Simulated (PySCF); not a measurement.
C₂H₇O₂, SMILES OCC[OH2+], charge +1.

Coordinates come from a PBE0-D3(BJ)/def2-SVP optimisation. The isomer is the one that the SMILES or the coordinates give; other isomers of the formula were not compared. Other conformers were not sampled.

Two levels are set side by side: PBE/def2-TZVP (PySCF) and HF/def2-TZVP (PySCF). Same geometry, gas phase. Differences are taken from unrounded values.

```tsv
quantity	HF	PBE	PBE minus HF
orbital gap (eV)	16.76	6.83	-9.93
highest occupied level (eV)	-18.60	-12.86	5.73
lowest empty level (eV)	-1.84	-6.04	-4.19
mean polarisability (bohr³)	29.9	32.3	2.4
```

PBE's occupied levels lie high since its potential decays too fast outside the molecule; exact exchange lowers them and widens the gap. PBE's more diffuse valence density responds more strongly to a field. Differences between two approximate levels are no errors against the true value.

Rough cost on one machine, each run with all the roots and properties that it gave: HF against PBE about 1/5.
